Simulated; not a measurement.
C2H6SZn⁻, that is ZnMe(SMe) with one electron more. The state is a doublet with charge -1. Geometry PBE-D4/def2-SVP, that of the neutral singlet; atoms count from 1.

Cartesian coordinates in Å:
```
Zn -0.6147 -0.0161 -0.6528
C 0.0839 0.2770 -2.4390
H 0.7989 -0.5213 -2.7246
H 0.6090 1.2514 -2.5078
H -0.7396 0.2799 -3.1829
S -1.4441 -0.3525 1.3509
C 0.0971 -0.2426 2.3594
H 0.8349 -1.0241 2.0910
H -0.2016 -0.4056 3.4133
H 0.5762 0.7540 2.2925
```

The highest occupied level of the charge -1 doublet lies above zero (up to 1.40 eV). By energy differences it is unbound by 0.39 eV (vertical, to the charge 0 singlet, at PBE0-D4/def2-TZVPD) and held by the finite basis.

(1) Estimate the Mulliken populations from the PBE0/def2-TZVPD orbitals of the program.

(2) Where does the spin sit?

(3) And the Mayer bond orders between bonded heavy atoms (over 0.3)?

Results:

(1) 
| atom | charge (e) | spin (α − β) | d electrons |
| --- | --- | --- | --- |
| Zn1 | -0.68 | 0.91 | 10.01 |
| C2 | -0.44 | 0.00 | – |
| H3 | 0.09 | 0.00 | – |
| H4 | 0.09 | 0.00 | – |
| H5 | 0.13 | 0.03 | – |
| S6 | -0.15 | -0.14 | – |
| C7 | -0.69 | 0.28 | – |
| H8 | 0.14 | 0.06 | – |
| H9 | 0.35 | -0.20 | – |
| H10 | 0.14 | 0.06 | – |
Mulliken values and Mayer orders depend strongly on the basis. With diffuse functions, as here, like atoms can get unlike values, and bond orders can come out too low or too high.

(2) Summed by element: Zn 0.91, C 0.27, H -0.04, S -0.14, of 1 unpaired in all. Largest on single atoms: Zn1 0.91, C7 0.28, H9 -0.20.

(3) Zn1–C2 0.69 (1.94 Å); Zn1–S6 0.75 (2.19 Å); S6–C7 0.73 (1.85 Å). Values over 0.3 also appear between atoms too far apart for a bond (Zn1–C7 0.42 at 3.10 Å); they arise where an orbital or an unpaired electron spreads over both atoms.
